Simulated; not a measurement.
The cluster GeC₅. Total charge 0; singlet. Geometry PBE-D4/def2-SVP; atoms count from 1.

```xyz
6

Ge   -1.8268   -0.7664   -1.1565
C    -0.9518   -0.0319    0.4050
C     1.0833    0.1124   -0.2525
C     0.1478    0.4040    1.0319
C     0.0528   -0.3449   -0.9743
C     1.4946    0.6267    0.9463
```

The restricted singlet is unstable towards broken spin symmetry in Hartree–Fock (as tested in another run); at PBE0-D4/def2-TZVP this wasn't settled. Another isomer (singlet) lies 0.74 eV lower at PBE0-D4/def2-TZVP; other spin states weren't run for this one.

(1) Estimate the Mulliken populations from the PBE0/def2-TZVP orbitals of the program.

(2) And the Mayer bond orders between heavy atoms (over 0.3)?

Results:

(1) 
```
atom  charge (e)
 Ge1        0.32
  C2       -0.07
  C3        0.01
  C4        0.01
  C5       -0.07
  C6       -0.19
```
Mulliken values depend strongly on the basis.

(2) Ge1–C2 0.95 (1.93 Å); Ge1–C5 0.95 (1.93 Å); C2–C4 1.75 (1.34 Å); C2–C5 0.47 (1.73 Å); C3–C4 0.45 (1.62 Å); C3–C5 1.75 (1.34 Å); C3–C6 1.38 (1.37 Å); C4–C6 1.38 (1.37 Å).
